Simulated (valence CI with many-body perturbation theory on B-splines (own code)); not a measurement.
## E1 transitions of Lv³³⁺

Computed by valence CI with perturbative core correlation (CI+MBPT): five valence electrons over a frozen Dirac-Fock core [Xe] 4f14 5d10, a basis of 7 s, 7 p, 7 d, 7 f, 4 g, 2 h functions for each j, with the one-electron correlation potential Σ1, the two-electron term Σ2, the three-electron term Σ3, Breit, model QED; selected CI, second order for the rest (own B-spline code, finite nucleus).

The last digits are not significant, and no measured levels were compared; by estimate large intervals hold to a few tenths of a per cent, small ones and those within an open d or f shell to about a per cent. Among the levels kept, up to 1000 cm⁻¹ of a level comes from second order outside the variational space, and about a tenth of that is noise between levels of different J, which matters for small intervals. The start configuration was taken from a lighter ion of the sequence.

Lines 201 to 250 of 546 in falling wavelength, among levels below 319170 cm⁻¹, chosen from the strongest by gf and those to the six lowest levels. Wavelengths and rates use the calculated energies. Electric multipoles are in the length gauge, E1 and E2 with the static RPA response of the core. Weak lines are less certain than strong ones. Lines between different terms over intervals too small for the method are left out, as are lines whose strength nearly cancels. Where a level lies close to another of its J and parity, the split of strength between their lines is uncertain. The highest levels of a list are the least certain.

Levels are named by their leading jj configuration (3d3/2^4 stands for four electrons in 3d with j = 3/2), which in mixed levels can hold well under half, so a name can repeat and another be missing. Letters in brackets count levels of one name in rising energy.

| λ vac (nm) | Upper | Lower | A (s⁻¹) | log gf | Branch % |
| --- | --- | --- | --- | --- | --- |
| 98.07 | (5f5/2^2 5f7/2^2 6s) J=13/2 [f] | (5f5/2^3 5f7/2^2) J=13/2 [d] | 3.74e+04 | -4.12 | 7.4 |
| 98.01 | (5f5/2^2 5f7/2^3) J=13/2 [e] | (5f5/2^3 5f7/2 6s) J=15/2 [b] | 9.09e+03 | -4.74 | 13.0 |
| 97.86 | (5f5/2^2 5f7/2^2 6s) J=7/2 [f] | (5f5/2^3 5f7/2^2) J=9/2 [e] | 1.90e+04 | -4.66 | 5.1 |
| 97.79 | (5f5/2^3 5f7/2^2) J=7/2 [d] | (5f5/2^4 6s) J=9/2 | 5.84e+04 | -4.17 | 56.0 |
| 97.78 | (5f5/2^2 5f7/2^3) J=15/2 [d] | (5f5/2^3 5f7/2 6s) J=17/2 | 4.88e+03 | -4.95 | 19.2 |
| 97.64 | (5f5/2^3 5f7/2^2) J=1/2 [c] | (5f5/2^4 6s) J=1/2 | 1.27e+05 | -4.44 | 79.4 |
| 97.54 | (5f5/2^3 5f7/2^2) J=9/2 [d] | (5f5/2^4 6s) J=7/2 | 9.19e+03 | -4.88 | 38.4 |
| 97.26 | (5f5/2^2 5f7/2^3) J=9/2 [e] | (5f5/2^3 5f7/2 6s) J=9/2 [b] | 3.21e+04 | -4.34 | 27.4 |
| 97.16 | (5f5/2^3 5f7/2 6s) J=9/2 [c] | (5f5/2^4 5f7/2) J=9/2 [b] | 3.97e+04 | -4.25 | 16.0 |
| 97.11 | (5f5/2^2 5f7/2^2 6s) J=15/2 [d] | (5f5/2^3 5f7/2^2) J=15/2 [c] | 1.40e+04 | -4.50 | 4.1 |
| 97.09 | (5f5/2^3 5f7/2 6s) J=13/2 [b] | (5f5/2^4 5f7/2) J=13/2 | 2.56e+04 | -4.30 | 35.3 |
| 96.52 | (5f5/2^3 5f7/2^2) J=5/2 [c] | (5f5/2^4 6s) J=7/2 | 2.60e+03 | -5.66 | 11.9 |
| 96.33 | (5f5/2^2 5f7/2^2 6s) J=13/2 [e] | (5f5/2^3 5f7/2^2) J=11/2 [d] | 1.79e+04 | -4.46 | 3.8 |
| 95.95 | (5f5/2^2 5f7/2^2 6s) J=13/2 [c] | (5f5/2^3 5f7/2^2) J=13/2 [c] | 2.01e+04 | -4.41 | 18.4 |
| 95.44 | (5f5/2^3 5f7/2 6s) J=15/2 [b] | (5f5/2^4 5f7/2) J=13/2 | 1.93e+04 | -4.38 | 69.5 |
| 95.41 | (5f5/2^2 5f7/2^2 6s) J=13/2 [f] | (5f5/2^3 5f7/2^2) J=11/2 [e] | 1.45e+04 | -4.56 | 2.9 |
| 95.14 | (5f5/2^2 5f7/2^2 6s) J=17/2 [b] | (5f5/2^3 5f7/2^2) J=19/2 | 6.21e+03 | -4.82 | 14.5 |
| 95.12 | (5f5/2^2 5f7/2^3) J=5/2 [g] | (5f5/2^3 5f7/2 6s) J=5/2 [c] | 1.40e+04 | -4.94 | 10.3 |
| 94.91 | (5f5/2^2 5f7/2^2 6s) J=5/2 [f] | (5f5/2^3 5f7/2^2) J=5/2 [e] | 4.42e+04 | -4.45 | 6.8 |
| 94.90 | (5f5/2^3 5f7/2 6s) J=7/2 [a] | (5f5/2^4 5f7/2) J=5/2 [a] | 6.31e+02 | -6.17 | 1.2 |
| 94.46 | (5f5/2^2 5f7/2^2 6s) J=5/2 [f] | (5f5/2^3 5f7/2^2) J=7/2 [e] | 2.61e+04 | -4.68 | 4.0 |
| 94.34 | (5f5/2^3 5f7/2 6s) J=5/2 [f] | (5f5/2^3 5f7/2^2) J=7/2 [a] | 1.89e+04 | -4.82 | 3.0 |
| 93.98 | (5f5/2^3 5f7/2 6s) J=13/2 [b] | (5f5/2^4 5f7/2) J=11/2 [a] | 7.24e+03 | -4.87 | 10.0 |
| 93.58 | (5f5/2^3 5f7/2^2) J=9/2 [e] | (5f5/2^4 6s) J=9/2 | 2.66e+04 | -4.46 | 43.5 |
| 93.45 | (5f5/2^2 5f7/2^3) J=11/2 [g] | (5f5/2^3 5f7/2 6s) J=13/2 [b] | 3.01e+04 | -4.33 | 21.2 |
| 93.42 | (5f5/2^2 5f7/2^3) J=3/2 [d] | (5f5/2^3 5f7/2 6s) J=5/2 [c] | 4.48e+04 | -4.63 | 13.1 |
| 93.10 | (5f5/2^2 5f7/2^2 6s) J=5/2 [b] | (5f5/2^3 5f7/2^2) J=5/2 [b] | 5.97e+04 | -4.33 | 17.7 |
| 92.91 | (5f5/2^3 5f7/2 6s) J=9/2 [d] | (5f5/2^4 5f7/2) J=9/2 [b] | 3.08e+04 | -4.40 | 32.1 |
| 92.69 | (5f5/2^2 5f7/2^2 6s) J=13/2 [e] | (5f5/2^3 5f7/2^2) J=15/2 [c] | 3.04e+04 | -4.26 | 6.5 |
| 92.63 | (5f5/2^2 5f7/2^2 6s) J=9/2 [d] | (5f5/2^3 5f7/2^2) J=9/2 [d] | 3.34e+04 | -4.37 | 5.1 |
| 92.57 | (5f5/2^3 5f7/2 6s) J=3/2 [d] | (5f5/2^4 5f7/2) J=5/2 [b] | 5.18e+04 | -4.57 | 34.0 |
| 92.25 | (5f5/2^2 5f7/2^2 6s) J=9/2 [f] | (5f5/2^3 5f7/2^2) J=7/2 [c] | 3.68e+04 | -4.33 | 15.4 |
| 92.17 | (5f5/2^2 5f7/2^2 6s) J=15/2 [c] | (5f5/2^3 5f7/2^2) J=17/2 [b] | 2.59e+04 | -4.28 | 8.1 |
| 91.96 | (5f5/2^2 5f7/2^3) J=5/2 [f] | (5f5/2^3 5f7/2 6s) J=7/2 [b] | 1.85e+04 | -4.85 | 17.6 |
| 91.50 | (5f5/2^3 5f7/2 6s) J=5/2 [a] | (5f5/2^4 5f7/2) J=3/2 [a] | 4.96e+03 | -5.43 | 7.2 |
| 91.14 | (5f5/2^3 5f7/2 6s) J=3/2 [a] | (5f5/2^4 5f7/2) J=5/2 [a] | 9.46e+03 | -5.33 | 4.9 |
| 91.14 | (5f5/2^2 5f7/2^2 6s) J=11/2 [f] | (5f5/2^3 5f7/2^2) J=11/2 [d] | 9.80e+03 | -4.83 | 2.0 |
| 90.79 | (5f5/2^3 5f7/2^2) J=5/2 [d] | (5f5/2^4 6s) J=7/2 | 2.28e+03 | -5.77 | 5.2 |
| 90.65 | (5f5/2^2 5f7/2^3) J=7/2 [d] | (5f5/2^3 5f7/2 6s) J=9/2 [a] | 1.29e+04 | -4.90 | 8.6 |
| 90.56 | (5f5/2^2 5f7/2^2 6s) J=9/2 [e] | (5f5/2^3 5f7/2^2) J=9/2 [d] | 1.70e+04 | -4.68 | 5.2 |
| 90.55 | (5f5/2^3 5f7/2^2) J=7/2 [c] | (5f5/2^4 6s) J=7/2 | 1.24e+04 | -4.91 | 36.8 |
| 90.45 | (5f5/2^2 5f7/2^2 6s) J=13/2 [f] | (5f5/2^3 5f7/2^2) J=11/2 [d] | 1.11e+04 | -4.72 | 2.2 |
| 90.26 | (5f5/2^3 5f7/2 6s) J=7/2 [a] | (5f5/2^4 5f7/2) J=7/2 [a] | 7.21e+03 | -5.15 | 13.8 |
| 90.22 | (5f5/2^2 5f7/2^2 6s) J=9/2 [a] | (5f5/2^3 5f7/2^2) J=7/2 [a] | 2.02e+04 | -4.61 | 10.9 |
| 90.18 | (5f5/2^2 5f7/2^2 6s) J=7/2 [d] | (5f5/2^3 5f7/2^2) J=9/2 [d] | 2.56e+04 | -4.60 | 3.4 |
| 90.04 | (5f5/2^2 5f7/2^3) J=13/2 [f] | (5f5/2^3 5f7/2 6s) J=15/2 [b] | 6.78e+03 | -4.94 | 17.7 |
| 89.77 | (5f5/2^2 5f7/2^2 6s) J=9/2 [e] | (5f5/2^3 5f7/2^2) J=11/2 [c] | 2.18e+04 | -4.58 | 6.7 |
| 89.75 | (5f5/2^2 5f7/2^2 6s) J=7/2 [b] | (5f5/2^3 5f7/2^2) J=7/2 [b] | 2.82e+04 | -4.57 | 2.9 |
| 89.70 | (5f5/2^2 5f7/2^2 6s) J=9/2 [c] | (5f5/2^3 5f7/2^2) J=9/2 [b] | 1.28e+04 | -4.81 | 7.5 |
| 89.42 | (5f5/2^2 5f7/2^2 6s) J=13/2 [b] | (5f5/2^3 5f7/2^2) J=13/2 [a] | 1.92e+04 | -4.49 | 6.9 |

(1) How does gf follow from A for the line at 92.91 nm?

Answers

(1) gf = 1.4992 × (2J+1)_upper × A / σ², with σ = 107630 cm⁻¹ and 2J+1 = 10: gf = 3.98e-05.

Cost: the calculation behind this took 40 min on one thread of Arm Neoverse N1. The host was shared, so the time is rough.
